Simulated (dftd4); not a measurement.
H6BP, triplet, at the geometry of the source list (a higher spin typed on purpose: for a closed-shell molecule this is an excited state); D4 for tpss run with dftd4.

The dftd4 input:
```
$ dftd4 mol.xyz --func tpss --charge 0 --json dftd4.json --noedisp

# file mol.xyz
8

B      0.36690000     0.85550000     0.59250000
H      1.48550000     0.56600000     0.88240000
H      0.28800000     1.78950000    -0.14270000
H     -0.37050000     0.91610000     1.52620000
P     -0.26610000    -0.62040000    -0.42970000
H      0.35640000    -0.97610000    -1.61900000
H     -1.56330000    -0.63340000    -0.92520000
H     -0.29690000    -1.89720000     0.11560000
```

Q: Predict the main parts of the log of this dftd4 run.

A: 
```
                    ____  _____ _____     ____  _  _
      -------------|  _ \|  ___|_   _|---|  _ \| || |------------
     |             | | | | |_    | | ___ | | | | || |_           |
     |             | |_| |  _|   | ||___|| |_| |__   _|          |
     |             |____/|_|     |_|     |____/   |_|            |
     |             ===================================           |
     |            E. Caldeweyher, S. Ehlert & S. Grimme          |
     |          Mulliken Center for Theoretical Chemistry        |
     |                    University of Bonn                     |
      -----------------------------------------------------------

Rational (Becke-Johnson) damping: tpss-D4-ATM
---------------------
  s6         1.0000
  s8         1.7660
  s9         1.0000
  a1         0.4282
  a2         4.5426
 alp        16.0000
--------------------

Dispersion energy:      -5.4830676163993E-03 Eh

[Info] JSON dump of results written to 'dftd4.json'
```
